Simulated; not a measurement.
Results of a calculation; reference values are marked as such.
Species: Ca10+. Configuration: [Ne].

Code: a radial shooting solver on a logarithmic mesh with Libxc functionals. Model: scalar-relativistic Kohn-Sham, r2SCAN, spin-polarised, spherical densities, finite nucleus; meta-GGA in the generalised Kohn-Sham scheme; Fermi nuclear charge, rms radius 3.4776 fm.

Energy parts (hartree):
total: -643.69433
kinetic: 648.53496
electron-nucleus: -1435.89741
Hartree: 173.98426
exchange-correlation: -30.31613

Orbitals (lengths in bohr, moments of r in powers of bohr; r(90%) holds 90 % of the orbital's charge):
orbital  occ.  eigenvalue (hartree)  r(90%)      <r^4>     <r^2>
1s          2             -154.6196   0.137  0.0001625  0.007934
2s          2             -23.67192   0.556    0.03986    0.1514
2p          6             -20.72012   0.527    0.03236    0.1265

The highest occupied level is 2p at -563.82 eV. The electron density at the nucleus is 6139 e/bohr^3 (large components only). Summed over all electrons, <r^2> = 1.078 bohr^2, which gives a Langevin (diamagnetic) susceptibility term of -0.854 x 10^-6 cm^3/mol. For comparison, the ionisation energy in NIST's Atomic Spectra Database is 591.6 eV (semi-empirical). In exact Kohn-Sham theory the highest level is minus the ionisation energy, but local and semilocal functionals leave it too shallow, through self-interaction and a potential that decays too fast; potentials with the right tail come closer. The density falls to 0.001 e/bohr^3 at r = 1.17 bohr.

Time and hardware: the run behind this took 0.06 s of wall time on one thread (processor not recorded).
